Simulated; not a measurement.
`CCB(F)Br` + HCl → `CCB(Cl)Br` + H–F at 500 K and 1 bar (ligand exchange at a B–F bond).

Isolated molecules relaxed with PBE0-D4/def2-TZVP; ΔE leaves out vibrations. CBS: MP2 limit from def2 TZ/QZ plus the TZ coupled-cluster correction, frozen cores. This one scheme is used for every species. For Br outer-core shells are correlated without core-valence functions, which leaves a few kJ/mol of doubt a bond. Scalar relativity is left out up to krypton. Each species was taken in one conformer, which may not be the lowest.

```csv
species,CCSD(T)/CBS energy (Eh),H − E (kJ/mol),S (J/(mol·K))
`CCB(F)Br`,-2777.13014,233.3,405.0
HCl,-460.38127,32.5,201.9
`CCB(Cl)Br`,-3137.09686,230.6,415.6
H–F,-100.39570,39.4,188.7
```

H − E and S are ideal-gas, rigid-rotor, harmonic terms from PBE0-D4/def2-TZVP, for one conformer and one mirror image of each species. 1 Eh = 2625.50 kJ/mol, R = 8.31446 J/(mol·K).

Problem. By hand: ΔE, ΔH, ΔS and ΔG.

Solution. ΔE = (-3137.09686) + (-100.39570) − (-2777.13014) − (-460.38127) = 0.01885 Eh = 49.5 kJ/mol. Δ(H − E) = 230.6 + 39.4 − 233.3 − 32.5 = 4.2, so ΔH = 53.7 kJ/mol. ΔS = 415.6 + 188.7 − 405.0 − 201.9 = -2.6 J/(mol·K). ΔG = 53.7 − 500 × (-2.6)/1000 = 55.0 kJ/mol.

Problem. By hand: the equilibrium constant, and the temperature at which ΔG would vanish if ΔH and ΔS stayed fixed.

Solution. log₁₀ K = −ΔG/(RT ln 10) = -5.7. ΔH and −TΔS have one sign here, so there is no such temperature.

The number of gas molecules stays the same, so ΔS is small and ΔH decides. A doubt of 5 kJ/mol in ΔE shifts log₁₀ K by 0.5 here. Other conformers and mirror images would add mixing entropy, several J/(mol·K) or more a flexible species. Modes under 60 cm⁻¹, often nearly free rotors, make the harmonic entropy too high. These are equilibria of isolated gas molecules and say nothing of rates. Largest T1 diagnostic: 0.010 (customary marks: 0.02 for closed shells, 0.045 for open ones).

ΔS is within the doubt of such terms, so its sign, and with it that verdict, could turn.

Wall-clock times of runs on species here (2 to 10 atoms): PBE0-D4/def2-TZVP relaxation (4 runs), 0.65 to 33 s each; PBE0-D4/def2-TZVP vibrational analysis (4 runs), 1.2 s to 2.9 min each. They ran on 2 to 4 threads of Arm Neoverse V2 (where recorded). Some hosts were shared with other jobs. The program was a development build.
